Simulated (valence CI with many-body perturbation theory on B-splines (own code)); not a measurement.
**Ladder of approximations for Sg34+**

Computed by valence CI with perturbative core correlation (CI+MBPT): four valence electrons over a frozen Dirac-Fock core [Xe] 4f14, a basis of 9 s, 9 p, 10 d, 8 f, 5 g, 3 h, 1 i functions for each j, with the one-electron correlation potential Σ1, the two-electron term Σ2, the three-electron term Σ3, Breit, model QED; selected CI, second order for the rest (own B-spline code, finite nucleus).

The last digits are not significant, and no measured levels were compared; by estimate large intervals hold to a few tenths of a per cent, small ones and those within an open d or f shell to about a per cent. The list stops below the first excitations out of the core. Only levels of the ground parity were solved; by the run's estimate the other parity begins above the list, which can be wrong where configurations are misplaced.

Each rung adds one term. CI alone is the Dirac-Coulomb CI over the frozen core; QED comes last and gives the full result, which names the levels. Energies are above (5d3/2^4) J=0 on the same rung, in eV.

Levels are named by their leading jj configuration (3d3/2^4 stands for four electrons in 3d with j = 3/2), which in mixed levels can hold well under half, so a name can repeat and another be missing. Letters in brackets count levels of one name in rising energy.

| Level | CI alone | + Σ1 | + Σ2 | + Σ3 | + Breit | Full |
| --- | --- | --- | --- | --- | --- | --- |
| (5d3/2^3 5d5/2) J=1 | 25.297 | 25.528 | 25.623 | 25.664 | 25.273 | 25.335 |
| (5d3/2^3 5d5/2) J=4 | 29.480 | 29.715 | 29.547 | 29.534 | 29.095 | 29.158 |
| (5d3/2^3 5d5/2) J=2 | 30.095 | 30.333 | 30.248 | 30.240 | 29.823 | 29.887 |
| (5d3/2^3 5d5/2) J=3 | 31.110 | 31.348 | 31.158 | 31.129 | 30.710 | 30.773 |
| (5d3/2^2 5d5/2^2) J=2 [a] | 53.267 | 53.726 | 53.875 | 53.905 | 53.130 | 53.254 |
| (5d3/2^2 5d5/2^2) J=0 [a] | 53.239 | 53.701 | 53.982 | 53.981 | 53.211 | 53.336 |
| (5d3/2^2 5d5/2^2) J=4 [a] | 54.622 | 55.088 | 55.105 | 55.131 | 54.312 | 54.438 |
| (5d3/2^2 5d5/2^2) J=3 [a] | 54.930 | 55.395 | 55.408 | 55.406 | 54.605 | 54.730 |
| (5d3/2^2 5d5/2^2) J=5 | 56.553 | 57.019 | 56.849 | 56.840 | 55.998 | 56.123 |
| (5d3/2^2 5d5/2^2) J=6 | 57.827 | 58.296 | 58.011 | 58.014 | 57.141 | 57.266 |
| (5d3/2^2 5d5/2^2) J=1 | 57.469 | 57.936 | 57.995 | 57.970 | 57.180 | 57.305 |
| (5d3/2^2 5d5/2^2) J=3 [b] | 58.529 | 58.993 | 58.901 | 58.863 | 58.055 | 58.180 |
| (5d3/2^2 5d5/2^2) J=4 [b] | 59.138 | 59.606 | 59.474 | 59.393 | 58.559 | 58.684 |
| (5d3/2^2 5d5/2^2) J=2 [b] | 59.249 | 59.716 | 59.683 | 59.637 | 58.829 | 58.954 |
| (5d3/2^2 5d5/2^2) J=2 [c] | 62.709 | 63.175 | 63.322 | 63.242 | 62.456 | 62.581 |
| (5d3/2^2 5d5/2^2) J=4 [c] | 64.490 | 64.960 | 64.719 | 64.627 | 63.815 | 63.941 |
| (5d3/2^2 5d5/2^2) J=2 [d] | 68.034 | 68.507 | 68.368 | 68.209 | 67.418 | 67.544 |
| (5d3/2^2 5d5/2^2) J=0 [b] | 72.709 | 73.189 | 73.217 | 73.023 | 72.245 | 72.374 |
| (5d3/2 5d5/2^3) J=4 [a] | 82.572 | 83.265 | 83.501 | 83.488 | 82.297 | 82.484 |

Problem. How does the ionisation energy move along the ladder, and which term matters most?

Solution. CI alone 1140.2, + Σ1 1142.8, + Σ2 1144.6, + Σ3 1144.6, + Breit 1143.7, + QED 1143.8 eV. The largest step is Σ1, 2.6 eV. NIST lists 1143 ± 5 eV (theoretical).

The calculation behind this took 2.5 min of wall time on one thread of Intel Xeon at 2.6 GHz (Ice Lake). The host was shared with other jobs, which can slow a run.
